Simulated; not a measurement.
**Ligand exchange: CHBr3 + SiH2(CH3)Br → C2H4Br2 + SiH2Br2**

Species: CHBr3 (bromoform) `BrC(Br)Br`, singlet; SiH2(CH3)Br, singlet; C2H4Br2 (1,1-dibromoethane) `CC(Br)Br`, singlet; SiH2Br2 (dibromosilane) `Br[SiH2]Br`, singlet. The partners trade Br for CH3: C–Br and Si–CH3 bonds give way to C–CH3 and Si–Br.

Shapes, held fixed at every level: PBE0-D4/def2-TZVP. Programs: an electronic-structure code. The zero-point and thermal change to 298 K, harmonic and unscaled (PBE0-D4/def2-TZVP), is +6.1 kJ/mol.

```
             level                    kind  ΔH(298 K) (kJ/mol)  less CCSD(T)/def2-TZVPP core time (sum over the molecules)
       HF/def2-SVP            Hartree–Fock              -156.0                    -26.8                                  –
  SPW92/def2-TZVPP                     LDA              -125.2                     +4.0                               15 s
 PBE-D4/def2-TZVPP                     GGA              -121.7                     +7.5                               27 s
wB97M-V/def2-TZVPP  range-separated hybrid              -130.3                     -1.1                            2.4 min
wB97X-V/def2-TZVPP  range-separated hybrid              -130.7                     -1.5                               95 s
      MP2/def2-SVP     perturbation theory              -142.4                    -13.2                                  –
  CCSD(T)/def2-SVP   coupled cluster or CI              -141.6                    -12.4                               88 s
CCSD(T)/def2-TZVPP   coupled cluster or CI              -129.2                      0.0                             21 min
```

The highest level, CCSD(T)/def2-TZVPP, gives ΔH(298 K) = -129.2 kJ/mol; the levels span -156.0 to -121.7. The column of differences is taken from that level and isn't an error. No measured value is set beside it here. Relativity is left out for Br. Outer-core shells of Br are correlated in most correlated rows, in sets that cover them unevenly. Core time is wall time times threads, on shared x86 and Arm servers, and rough.

Time and hardware: 22 timed runs behind this (inputs of 5 to 8 atoms) took 0.55 s to 2.4 min of wall time each (median 8.8 s), on 2 to 4 threads of Arm Neoverse V1 or Arm Neoverse V2 (where recorded). For example: PBE-D4/def2-TZVPP single point (3 runs), 1.1 to 2.5 s each; CCSD(T)/def2-SVP single point (3 runs), 1.4 to 11 s each; wB97M-V/def2-TZVPP single point (3 runs), 4.5 to 14 s each; CCSD(T)/def2-TZVPP single point (3 runs), 24 s to 2.4 min each. Each time covers all that its run computed. Some hosts were shared, so the times are rough. The program was a development build.
